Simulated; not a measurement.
Reactions of CAlCl2N (`N#[C][Al]([Cl])[Cl]`).

Calculated with an electronic-structure code (gas phase, PBE0-D4/def2-TZVP geometries, no zero-point term in ΔE). CBS: MP2 limit from def2 TZ/QZ plus the TZ coupled-cluster correction, frozen cores. This one scheme is used for every species. Functionals use def2-TZVPP. For Br, Ga outer-core shells are correlated without core-valence functions, which leaves a few kJ/mol of doubt a bond. Scalar relativity is left out up to krypton. Each species was taken in one conformer, which may not be the lowest.

```
                                                                reaction  MP2/CBS(def2) (eV)  ωB97X-V (eV)  PBE0-D4 (eV)  B2PLYP (eV)  CCSD(T)/CBS(def2) (eV)
              `N#[C][Al]([Cl])[Cl]` + HBr → `[Cl][Al]([Cl])[Br]` + `C#N`               -1.06         -0.98         -1.01        -0.96                   -1.01
              `N#[C][Al]([Cl])[Cl]` + H₂S → `[SH][Al]([Cl])[Cl]` + `C#N`               -0.59         -0.54         -0.60        -0.53                   -0.56
`N#[C][Al]([Cl])[Cl]` + `C[SiH](N)N` → `C[SiH](N)NC#N` + `[Cl][AlH][Cl]`                0.95          0.77          0.69         0.84                    0.93
       `N#[C][Al]([Cl])[Cl]` + `CCNC` → `CC[N](C)[Al]([Cl])[Cl]` + `C#N`               -0.39         -0.33         -0.33        -0.30                   -0.36
 `N#[C][Al]([Cl])[Cl]` + `[OH][GaH2]` → `N#C[O][GaH2]` + `[Cl][AlH][Cl]`                1.27          1.02          0.94         1.09                    1.22
                    `N#[C][Al]([Cl])[Cl]` + H₂ → `[Cl][AlH][Cl]` + `C#N`                0.47          0.36          0.36         0.38                    0.40
```

Largest T1 diagnostic: 0.015, for `N#C[O][GaH2]`.

Wall-clock times of runs on species here (2 to 15 atoms): PBE0-D4/def2-TZVPP single point (14 runs), 0.05 to 8.5 s each on 2 to 4 threads, plus one NVIDIA H100 GPU for one of the runs; PBE0-D4/def2-TZVP vibrational analysis (12 runs), 0.15 s to 2 min each on 2 to 4 threads. They ran on various AMD EPYC, Arm Neoverse and Intel Xeon processors (where recorded). Some hosts and some GPUs were shared, so the times are rough. The program was a development build.
